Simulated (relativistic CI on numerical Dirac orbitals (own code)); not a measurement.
# Electric-dipole transitions in Sg52+

Computed by Dirac-Coulomb-Breit CI, KLI orbitals optimised for each configuration, a model potential for QED, unscaled Slater integrals (own radial code, finite nucleus).

CI space (outside the closed core [Ar] 3d10 4p6): 4s2.4d10.4f8, 4s2.4d9.4f9, 4s2.4d8.4f10, 4s2.4d10.4f7.5s, 4s2.4d10.4f6.5s2, 4s.4d10.4f9, 4s2.4d10.4f7.6s, 4d10.4f10, 4s2.4d10.4f7.7s, 4s.4d10.4f7.5s2. Levels of other configurations are missing.

| λ vac (nm) | Lower | Upper | A (s⁻¹) | E lower (Ry) | E upper (Ry) |
| --- | --- | --- | --- | --- | --- |
| 2.5873 | 4s2.4d10.4f8 5G_6 [1] | 4s2.4d9.4f9 5F°_5 [400] | 1.04e+11 | 0.0000 | 35.2205 |
| 2.6055 | 4s2.4d10.4f8 5G_6 [1] | 4s2.4d9.4f9 5G°_6 [389] | 7.02e+11 | 0.0000 | 34.9749 |
| 2.6116 | 4s2.4d10.4f8 5G_6 [1] | 4s2.4d9.4f9 5G°_6 [384] | 4.68e+12 | 0.0000 | 34.8935 |
| 2.6127 | 4s2.4d10.4f8 3F_4 [2] | 4s2.4d9.4f9 3G°_3 [392] | 1.11e+11 | 0.1319 | 35.0101 |
| 2.6139 | 4s2.4d10.4f8 3F_4 [2] | 4s2.4d9.4f9 3F°_4 [390] | 8.13e+10 | 0.1319 | 34.9937 |
| 2.6262 | 4s2.4d10.4f8 5G_6 [1] | 4s2.4d9.4f9 5G°_6 [370] | 1.44e+11 | 0.0000 | 34.6992 |
| 2.6271 | 4s2.4d10.4f8 3F_4 [2] | 4s2.4d9.4f9 3D°_3 [381] | 3.53e+11 | 0.1319 | 34.8189 |
| 2.6310 | 4s2.4d10.4f8 3F_4 [2] | 4s2.4d9.4f9 3F°_4 [377] | 2.20e+11 | 0.1319 | 34.7678 |
| 2.6350 | 4s2.4d10.4f8 5G_6 [1] | 4s2.4d9.4f9 3H°_6 [365] | 7.58e+10 | 0.0000 | 34.5835 |
| 2.6430 | 4s2.4d10.4f8 3P_2 [3] | 4s2.4d9.4f9 5P°_3 [397] | 5.14e+11 | 0.6100 | 35.0881 |
| 2.6467 | 4s2.4d10.4f8 3F_4 [2] | 4s2.4d9.4f9 3F°_4 [363] | 4.44e+12 | 0.1319 | 34.5625 |
| 2.6490 | 4s2.4d10.4f8 3P_2 [3] | 4s2.4d9.4f9 3G°_3 [392] | 2.00e+11 | 0.6100 | 35.0101 |
| 2.6499 | 4s2.4d10.4f8 3F_4 [2] | 4s2.4d9.4f9 3F°_3 [359] | 1.51e+11 | 0.1319 | 34.5208 |
| 2.6597 | 4s2.4d10.4f8 3P_2 [3] | 4s2.4d9.4f9 3D°_2 [383] | 1.20e+12 | 0.6100 | 34.8715 |
| 2.6633 | 4s2.4d10.4f8 3P_2 [3] | 4s2.4d9.4f9 3D°_3 [382] | 1.28e+11 | 0.6100 | 34.8258 |
| 2.6638 | 4s2.4d10.4f8 3P_2 [3] | 4s2.4d9.4f9 3D°_3 [381] | 1.38e+12 | 0.6100 | 34.8189 |
| 2.6701 | 4s2.4d10.4f8 3P_2 [3] | 4s2.4d9.4f9 3D°_2 [372] | 2.77e+12 | 0.6100 | 34.7389 |
| 2.6734 | 4s2.4d10.4f8 3F_4 [2] | 4s2.4d9.4f9 3F°_4 [342] | 9.99e+10 | 0.1319 | 34.2182 |
| 2.6747 | 4s2.4d10.4f8 5G_6 [1] | 4s2.4d9.4f9 3G°_5 [335] | 5.62e+10 | 0.0000 | 34.0693 |
| 2.6751 | 4s2.4d10.4f8 3F_4 [2] | 4s2.4d9.4f9 5G°_5 [339] | 1.79e+11 | 0.1319 | 34.1969 |
| 2.6851 | 4s2.4d10.4f8 3F_4 [2] | 4s2.4d9.4f9 3G°_5 [335] | 2.62e+12 | 0.1319 | 34.0693 |
| 2.6872 | 4s2.4d10.4f8 3P_2 [3] | 4s2.4d9.4f9 3F°_3 [359] | 3.44e+11 | 0.6100 | 34.5208 |
| 2.7285 | 4s2.4d10.4f8 5G_6 [1] | 4s2.4d9.4f9 5H°_7 [317] | 1.44e+12 | 0.0000 | 33.3981 |
| 2.7476 | 4s2.4d10.4f8 7F_3 [7] | 4s2.4d9.4f9 5P°_3 [397] | 2.49e+11 | 1.9225 | 35.0881 |
| 2.7559 | 4s2.4d10.4f8 7F_6 [6] | 4s2.4d9.4f9 5G°_6 [384] | 6.73e+10 | 1.8276 | 34.8935 |
| 2.7701 | 4s2.4d10.4f8 7F_3 [7] | 4s2.4d9.4f9 3D°_3 [381] | 1.42e+11 | 1.9225 | 34.8189 |
| 2.7907 | 4s2.4d10.4f8 7F_6 [6] | 4s2.4d9.4f9 5H°_7 [358] | 1.91e+11 | 1.8276 | 34.4818 |
| 2.7965 | 4s2.4d10.4f8 3F_4 [2] | 4s2.4d9.4f9 3G°_5 [311] | 1.82e+11 | 0.1319 | 32.7179 |
| 2.8000 | 4s2.4d10.4f8 3M_10 [10] | 4s2.4d9.4f9 3N°_11 [376] | 8.07e+11 | 2.2184 | 34.7640 |
| 2.8018 | 4s2.4d10.4f8 3L_9 [14] | 4s2.4d9.4f9 3M°_10 [394] | 3.38e+11 | 2.5346 | 35.0585 |
| 2.8050 | 4s2.4d10.4f8 5G_6 [1] | 4s2.4d9.4f9 5H°_7 [308] | 6.54e+11 | 0.0000 | 32.4869 |
| 2.8063 | 4s2.4d10.4f8 7F_5 [5] | 4s2.4d9.4f9 7F°_6 [345] | 3.09e+11 | 1.7741 | 34.2465 |
| 2.8066 | 4s2.4d10.4f8 7F_6 [6] | 4s2.4d9.4f9 3I°_7 [348] | 3.27e+11 | 1.8276 | 34.2962 |
| 2.8149 | 4s2.4d10.4f8 3L_9 [14] | 4s2.4d9.4f9 3M°_10 [386] | 3.17e+11 | 2.5346 | 34.9078 |
| 2.8152 | 4s2.4d10.4f8 7F_5 [5] | 4s2.4d9.4f9 5H°_6 [338] | 2.28e+11 | 1.7741 | 34.1433 |
| 2.8168 | 4s2.4d10.4f8 3K_8 [12] | 4s2.4d9.4f9 3L°_9 [378] | 5.07e+11 | 2.4433 | 34.7946 |
| 2.8234 | 4s2.4d10.4f8 3I_7 [11] | 4s2.4d9.4f9 3K°_8 [361] | 2.25e+11 | 2.2648 | 34.5406 |
| 2.8286 | 4s2.4d10.4f8 3I_7 [11] | 4s2.4d9.4f9 5I°_8 [357] | 2.60e+11 | 2.2648 | 34.4807 |
| 2.8388 | 4s2.4d10.4f8 3L_9 [14] | 4s2.4d9.4f9 3M°_10 [368] | 3.35e+11 | 2.5346 | 34.6349 |
| 2.8409 | 4s2.4d10.4f8 3I_7 [11] | 4s2.4d9.4f9 3K°_8 [351] | 1.91e+11 | 2.2648 | 34.3410 |
| 2.8415 | 4s2.4d10.4f8 7F_6 [6] | 4s2.4d9.4f9 7G°_7 [330] | 1.28e+11 | 1.8276 | 33.8976 |
| 2.8505 | 4s2.4d10.4f8 3K_8 [12] | 4s2.4d9.4f9 3L°_9 [354] | 1.76e+11 | 2.4433 | 34.4122 |
| 2.8573 | 4s2.4d10.4f8 3M_10 [10] | 4s2.4d9.4f9 3N°_11 [337] | 1.75e+11 | 2.2184 | 34.1110 |
| 2.8779 | 4s2.4d10.4f8 3K_8 [25] | 4s2.4d9.4f9 3L°_9 [378] | 1.50e+11 | 3.1307 | 34.7946 |
| 2.8782 | 4s2.4d10.4f8 3P_2 [3] | 4s2.4d9.4f9 3D°_3 [305] | 1.38e+11 | 0.6100 | 32.2713 |

Terms are leading LS components. Brackets give the number of a level in order of energy, since labels repeat. The list gives strong lines, with weight on those to low levels, without lines whose two gauges differ by over a factor of 2.5, among the lowest 400 of 9810 levels, so that lines to higher ones, which can be the strongest, are missing. Levels whose partners in the same complex of configurations lie outside the list can be far off, and so can their lines. Rates are taken at the computed energies, electric ones in the length gauge.

At this charge energies of transitions that change n are usually good to better than 1 %, and those within a shell (Δn = 0) to a few per cent.

LS names give the leading component of a level, which can be under half, so a name can repeat, a term be missing and a line seem to break the LS rules.

Cost: the calculation behind this took 16 s (wall time) on one thread (processor not recorded).
